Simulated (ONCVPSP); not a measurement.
# Co: ONCV pseudisation with PBE, scalar-relativistic reference atom.

Input for ONCVPSP 4.0.1:

```
# ATOM AND REFERENCE CONFIGURATION
# atsym  z   nc   nv     iexc    psfile
  Co 27.00    4    3        4      upf
#
#   n    l    f
    1    0    2.00
    2    0    2.00
    2    1    6.00
    3    0    2.00
    3    1    6.00
    3    2    7.00
    4    0    2.00
#
# PSEUDOPOTENTIAL AND OPTIMIZATION
# lmax
    3
#
#   l,   rc,      ep,       ncon, nbas, qcut
    0    2.25    0.00    3    8    2.70
    1    0.40    0.00    4    8   19.70
    2    1.40    0.00    4    8   11.20
    3    2.15    0.05    4    7    5.50
#
# LOCAL POTENTIAL
# lloc, lpopt,  rc(5),   dvloc0
    4    1    0.35    4.00
#
# VANDERBILT-KLEINMAN-BYLANDER PROJECTORs
# l, nproj, debl
    0    3    3.40
    1    3    2.60
    2    3    2.10
    3    2    1.50
#
# MODEL CORE CHARGE
# icmod, fcfact, rcfact
    3    1.75    1.50
#
# LOG DERIVATIVE ANALYSIS
# epsh1, epsh2, depsh
   -4.00    5.00    0.02
#
# OUTPUT GRID
# rlmax, drl
    6.00    0.01
#
# TEST CONFIGURATIONS
# ncnf
    4
# nvcnf
#   n    l    f
    3
    3    1    6.00
    3    2    7.00
    4    0    1.00
#
    3
    3    1    6.00
    3    2    7.00
    4    0    0.00
#
    3
    3    1    6.00
    3    2    6.00
    4    0    0.00
#
    3
    3    1    6.00
    3    2    8.00
    4    0    0.00
#
```

Command:

```bash
oncvpsp.x < Co.dat > Co.out
```

The program printed (shortened: citation, most of the input echo, consistency checks and plot data are left out):

```
[... start of the log left out ...]
         0.00100     0.02721       48.54
         0.00010     0.00272       80.91

Calculating optimized projector #   3

 for l=   0

    Fraction of norm inside rc  0.114954
    Optimizing pswf for qcut=   2.70 a_B^-1,  ecut=   3.66 Ha
    Residual kinetic energy error=  9.74D-01 Ha

    Energy error per electron        Cutoff
         Ha          eV             Ha
         0.01000     0.27211       19.31
         0.00100     0.02721       61.97
         0.00010     0.00272      105.24

   Wellstate for l =  1  n =  4
     eigenvalue =   0.1879
     asymptotic potential =   0.6879
     half-point radius =  3.8774

   Wellstate for l =  1  n =  5
     eigenvalue =   2.7879
     asymptotic potential =   3.2879
     half-point radius =  2.4286

Calculating optimized projector #   1

 for l=   1

    Fraction of norm inside rc  0.069177
    Optimizing pswf for qcut=  19.72 a_B^-1,  ecut= 194.45 Ha
    Residual kinetic energy error=  4.57D+00 Ha
 ERROR pspot:  first pseudo wave function has node,          program will stop
 ERROR pspot: try changing psp parameters for this l
```

The run stopped because the optimised pseudo-wave of the first projector has a node, so the radial equation cannot be inverted for a potential.

The run took about 1.1 s on one core of a shared server CPU.
